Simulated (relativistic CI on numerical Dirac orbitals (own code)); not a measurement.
One change at a time: Lv68+

Base calculation: Dirac-Coulomb-Breit CI, separate exchange-only KLI orbitals for each configuration, model QED (radiative potential, 1s self-energy scaled to tabulated hydrogen-like ionisation energies up to Z = 110 and extrapolated), unscaled Slater integrals.

Configurations in the expansion (outside the closed core [Ar] 3d10): 4s²4p⁶4d¹⁰4f², 4s²4p⁶4d⁹4f³, 4s²4p⁶4d¹⁰4f5s, 4s²4p⁵4d¹⁰4f³, 4s²4p⁶4d¹⁰5s², 4s²4p⁶4d¹⁰4f5p, 4s²4p⁶4d⁹4f²5s, 4s4p⁶4d¹⁰4f³, 4s²4p⁶4d¹⁰5s5p, 4s²4p⁶4d⁹4f5s², 4s²4p⁶4d¹⁰4f5d, 4s²4p⁶4d⁹4f²5p, 4s²4p⁶4d¹⁰5s5d, 4s²4p⁶4d¹⁰5p², 4s²4p⁶4d¹⁰4f5f, 4s²4p⁶4d⁹4f5s5p. Levels of other configurations are missing.

Variants: (1) valence Slater integrals scaled by 0.9; (2) QED terms removed; (3) only the first configuration. Shifts of the energy above 4s²4p⁶4d¹⁰4f² ³H4, in eV, for the lowest level and the first level of each name with at least 55 % of one term (blank where a level changes its place among those of its configuration and J or its character, or is not in the variant):

| Level | Base | Δ(1) | Δ(2) | Δ(3) |
| --- | --- | --- | --- | --- |
| 4s²4p⁶4d¹⁰4f² ³H4 | 0.000 | 0.000 | 0.000 | 0.000 |
| 4s²4p⁶4d¹⁰4f² ³F2 | 7.257 | -0.622 | -0.001 | +0.256 |
| 4s²4p⁶4d¹⁰4f² ³P0 | 26.117 | -2.372 | -0.003 | +0.443 |
| 4s²4p⁶4d¹⁰4f² ³H5 | 54.393 | +0.095 | -0.171 | 0.000 |
| 4s²4p⁶4d¹⁰4f² ³F3 | 58.543 | -0.255 | -0.171 | +0.148 |
| 4s²4p⁶4d¹⁰4f² ¹I6 | 66.902 | -1.122 | -0.173 | +0.211 |
| 4s²4p⁶4d¹⁰4f² ³P1 | 72.753 | -1.577 | -0.170 | +0.511 |
| 4s²4p⁶4d¹⁰4f² ³H6 | 112.739 | -0.274 | -0.340 | +0.062 |
| 4s²4p⁶4d¹⁰4f² ³F4 | 114.137 | -0.287 | -0.342 | +0.071 |
| 4s²4p⁶4d¹⁰4f² ¹S0 | 142.781 | -3.115 | -0.338 | +0.310 |
| 4s²4p⁶4d⁹4f³ ⁵G°2 | 417.382 | +1.968 | +0.467 |  |

At this charge energies of transitions that change n are usually good to better than 1 %, and those within a shell (Δn = 0) to a few per cent.

Ionisation energy from the two ground configurations alone: base 4765.46 eV.

LS names give the leading component of a level, which can be under half, so a name can repeat, a term be missing and a line seem to break the LS rules.

Timing: 4 timed runs behind this took 0.05 to 1.1 s of wall time each, on one thread (processor not recorded).
